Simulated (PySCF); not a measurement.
BO (SMILES [B]=O), doublet, geometry from GFN2-xTB, with bond 2-1 at 1.3 times its length.

Input for PySCF:
```python
from pyscf import gto, scf, dft

mol = gto.Mole()
mol.atom = '''
    B    -0.00000000   -0.00000000   -0.72919485
    O     0.00000000    0.00000000    0.81122927
'''
mol.basis = 'cc-pvdz'
mol.spin = 1
mol.verbose = 4
mol.build()

mf = dft.UKS(mol)
mf.xc = 'r2scan'
mf.kernel()
mf.analyze()
```

### Question
What does this run give for the dipole moment, nuclear repulsion energy, <S^2>, number of basis functions?

### Answer

The dipole moment is 2.62 D, the nuclear repulsion energy is 13.7411 Eh and the <S^2> is 0.776. The number of basis functions is 28.

These values belong to the state on which the SCF converged, which isn't shown to be the lowest.
